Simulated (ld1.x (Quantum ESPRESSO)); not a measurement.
**Logarithmic derivatives: tellurium (Te), PAW**

```
Element                 : Te (Z = 52)
Generator               : ld1.x (Quantum ESPRESSO) 7.5
Type                    : PAW
Functional              : PBE
Relativity              : scalar-relativistic
Frozen core             : [Ar] 3d10
Valence charge          : 24
Reference configuration : 4s2 4p6 4d10 5s2 5p4
Partial waves           : 4s (bound): rcut 1.10, rcutus 1.15 bohr; 5s (bound): rcut 1.10, rcutus 1.15 bohr; 4p (bound): rcut 1.35, rcutus 1.55 bohr; 5p (bound): rcut 1.35, rcutus 1.55 bohr; 4d (bound): rcut 1.10, rcutus 1.25 bohr; 4d channel at -0.1 Ry: rcut 1.10, rcutus 1.25 bohr
Local potential         : all-electron potential smoothed inside 1.35 bohr (lloc = -1)
Core correction         : Bessel-smoothed model core inside 0.60 bohr
Augmentation charge     : PSQ, inside the norm-conserving radii
```

The phase is arctan(r·u′/u) with u = r·R(r), unwrapped; energies in Ry, scanned from -14 to 5 Ry. A pole is an energy at which the radial function vanishes at the test radius. The pseudo phase is shifted by a multiple of π to meet the all-electron one at the reference energy, and phase errors are pseudo minus all-electron; the curves can meet again beyond the range given. Levels narrower than the energy grid can be missing from the lists of poles.

Question: For each channel, where are the poles, and over which energies does the pseudopotential scatter like the atom?

Answer:

| channel | radius (bohr) | reference energy (Ry) | poles, all-electron | poles, pseudo | unbroken range about the reference energy with phases within 0.05 rad | phase error 1 Ry above the reference energy (rad) |
| --- | --- | --- | --- | --- | --- | --- |
| s | 1.70 | -1.11 | -11.96 | -11.96 | the whole range | +0.001 |
| p | 1.70 | -0.44 | -8.17 | -8.17 | below 3.8 | -0.006 |
| d | 1.70 | -3.06 | -2.39 | -2.39 | the whole range | +0.000 |

The ghost test of this file was not conclusive. Its overlap operator is not positive definite in a basis up to 400 Ry (lowest eigenvalue s -1.85), so the file is unfit for use: the generalised eigenproblem breaks down once the basis is large enough, and its test numbers describe a broken file.

Phases in the s channel:

| E (Ry) | all-electron | pseudo |
| --- | --- | --- |
| -14.00 | 1.372 | 1.372 |
| -13.04 | 1.336 | 1.336 |
| -12.08 | -1.389 | -1.388 |
| -11.12 | -1.729 | -1.729 |
| -10.16 | -1.761 | -1.761 |
| -9.20 | -1.783 | -1.783 |
| -8.24 | -1.805 | -1.804 |
| -7.28 | -1.829 | -1.829 |
| -6.32 | -1.860 | -1.860 |
| -5.36 | -1.901 | -1.901 |
| -4.40 | -1.960 | -1.960 |
| -3.44 | -2.053 | -2.052 |
| -2.48 | -2.218 | -2.217 |
| -1.52 | -2.570 | -2.570 |
| -0.56 | -3.304 | -3.303 |
| 0.40 | -4.000 | -3.997 |
| 1.36 | -4.324 | -4.320 |
| 2.32 | -4.481 | -4.475 |
| 3.28 | -4.571 | -4.563 |
| 4.24 | -4.630 | -4.618 |

The calculation behind this took 2.5 s on one thread (processor not recorded).
